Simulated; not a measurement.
Neutral nobelium, 102 electrons, occupied as [Rn] 5f13.5 6d0.5 7s2 (fractional occupations, a model configuration). Calculated with a radial shooting solver on a logarithmic mesh with Libxc functionals: scalar-relativistic Kohn-Sham, PBE, spin-polarised, spherical densities, point nucleus; open shells are filled with parallel spins first (spin-orbit coupling, left out, can overturn this in heavy ions).

Normalised radial functions P(r) = r R(r), r in bohr:

r,7s up
0.0006835,0.0225
0.0009489,0.0269
0.001307,0.0317
0.001814,0.0366
0.002518,0.0409
0.003496,0.0435
0.004853,0.0426
0.006736,0.0359
0.009277,0.0215
0.01288,-0.0024
0.01788,-0.0325
0.02482,-0.0582
0.03445,-0.0602
0.04782,-0.0209
0.06586,0.0476
0.09143,0.0889
0.1269,0.0286
0.1762,-0.0942
0.2446,-0.0967
0.3395,0.0808
0.4676,0.1663
0.6491,-0.0403
0.901,-0.2618
1.251,-0.1450
1.736,0.2272
2.391,0.5268
3.319,0.5839
4.608,0.4170
6.397,0.1916
8.88,0.0538
12.33,0.0079

7s up: eigenvalue -4.823 eV, 6 radial nodes at r = 0.0125, 0.0531, 0.137, 0.298, 0.620, 1.44 bohr, <r> = 3.61 bohr, 90 % of the charge inside 5.36 bohr.

The run behind this needed 0.56 s of wall time on one thread (processor not recorded).
